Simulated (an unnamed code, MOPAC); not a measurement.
System: HgI, charge 1, multiplicity 1. SMILES: [I][Hg+]
Coordinates optimised at B3LYP-D3(BJ)/def2-TZVP (unnamed code):
```
Hg
I 1 2.5983
```
Charge +1, spin multiplicity 1.

Unscaled harmonic wavenumbers (cm⁻¹) in rising order, each level at its own minimum reached from this structure; the order of modes can differ between levels, and a negative number is imaginary. B3LYP-D3(BJ)/def2-TZVP (unnamed code): 179.

AM1 (MOPAC): 175. Zero-point energy 0.3 against 0.3 kcal/mol.

PM6 (MOPAC): 210. Zero-point energy 0.3 against 0.3 kcal/mol.

PM7 (MOPAC): 215. Zero-point energy 0.3 against 0.3 kcal/mol.

B3LYP/LANL2DZ (unnamed code): 160. Zero-point energy 0.2 against 0.3 kcal/mol.
